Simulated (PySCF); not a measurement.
An unknown is described by computed data only.

Elements present: C, H and Si. Monoisotopic mass: 150.0173 u.

| Quantity | Value |
| --- | --- |
| Rotational structure | rotational constants A, B, C: 1.660, 0.855, 0.617 GHz [GFN2-xTB] |
| 13C NMR | chemical shifts (computed TMS as zero) by class: 14.2 (1 C), 6.8 (1 C) ppm [GIAO PBE0/pcSseg-1] |
| Polarisability | 143.6 au [CAM-B3LYP/def2-SVPD] |
| Dipole | 0.89 D [CAM-B3LYP/def2-SVPD] |
| Triplet | lowest triplet excitation (Tamm–Dancoff): 5.90 eV [TDA CAM-B3LYP/def2-SVPD] |
| 1H NMR | chemical shifts (computed TMS as zero) by class: 4.02 (2 H), 3.59 (6 H), 3.21 (1 H), 1.13 (3 H), 0.96 (2 H) ppm [GIAO PBE0/pcSseg-1] |

Gas-phase values; electronic properties from PySCF, density fitting. Levels stand in brackets. Isolated species at its GFN2-xTB geometry (one conformer only). NMR values are class means; diastereotopic atoms form classes of their own.

**Question.** Which formula fits the mass and the elements?

**Answer.** C2H14Si4 (calculated 150.0173). No other formula that holds each of these elements comes within 0.0003 u with a fitting electron parity and a possible valence count.

**Question.** Propose a structure and show how it fits.

**Answer.** Numbering: `[CH3:1][CH2:2][SiH2:3][SiH:4]([SiH3:5])[SiH3:6]`. Its formula, C2H14Si4, gives 0 degrees of unsaturation, so no ring and no π bond. 2 carbons fall into 2 classes; from least to most shielded: methyl carbon [C1] (14.2 ppm), sp3 carbon bound to silicon [C2] (6.8 ppm). Hydrogen classes from least to most shielded: 2 H on an SiH2 silicon, Si3 (4.02 ppm), 6 H on 2 SiH3 silicons, Si5/Si6 (3.59 ppm), 1 H on an SiH silicon, Si4 (3.21 ppm), 3 H on a methyl carbon, C1 (1.13 ppm, a mean of values up to 0.6 ppm apart in this geometry), 2 H on an sp3 carbon bound to silicon, C2 (0.96 ppm). The optimised geometry has point group C1 and is an asymmetric top. Structure: `[SiH2]([SiH]([SiH3])[SiH3])CC`. Computed isomers that give other values at the same levels: `C[Si@H]([SiH3])[SiH2]C[SiH3]` (13C chemical shifts (computed TMS as zero) by class: -7.2 (1 C), -13.6 (1 C) ppm); `CC[SiH2][SiH2][SiH2][SiH3]` (rotational constant A: 2.253 GHz; this holds for the one conformer computed); `CC[Si]([SiH3])([SiH3])[SiH3]` (1H chemical shifts (computed TMS as zero) by class: 3.55 (9 H), 1.23 (3 H), 0.92 (2 H) ppm). The assignments are read from this structure; whether some other isomer fits the data as well wasn't checked.

Conformer computed: `[CH3:1][CH2:2][SiH2:3][SiH:4]([SiH3:5])[SiH3:6]`: C1–C2–Si3–Si4 71°, C2–Si3–Si4–Si5 -162°.

Wall times with 20 atoms in the input: PBE0/pcSseg-1 NMR shielding (3 runs), 62 to 79 s each; TDDFT CAM-B3LYP/def2-SVPD (2 runs), 88 s to 2.1 min each. They ran on one thread of Arm Neoverse N1 or Arm Neoverse V1. Each time covers all that its run computed. The hosts were shared with other jobs.
